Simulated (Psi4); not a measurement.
Here is a job for Psi4.
```
memory 2 GB

molecule mol {
0 2
C     1.949925    0.125087    0.170866
N     0.619121   -0.055391    0.579735
C    -0.485555   -0.017495   -0.119711
C    -1.772607   -0.248734    0.613846
O    -0.395890    0.204691   -1.334458
H     2.125045    1.124651   -0.241971
H     2.559303    0.020118    1.073351
H     2.270510   -0.639863   -0.544956
H    -2.289284   -1.098712    0.173326
H    -2.410034    0.626050    0.503764
H    -1.572852   -0.435178    1.663999
}

set {
  basis 6-31g**
  reference uks
}

energy('r2scan')
print_variables()
```

Q: What does this run give for the number of basis functions, nuclear repulsion energy, dipole moment?

A: 
```yaml
number_of_basis_functions: 105
nuclear_repulsion_energy: 171.3749 Eh
dipole_moment: 1.78 D
```

The dipole moment belongs to the state on which the SCF converged, which isn't shown to be the lowest.
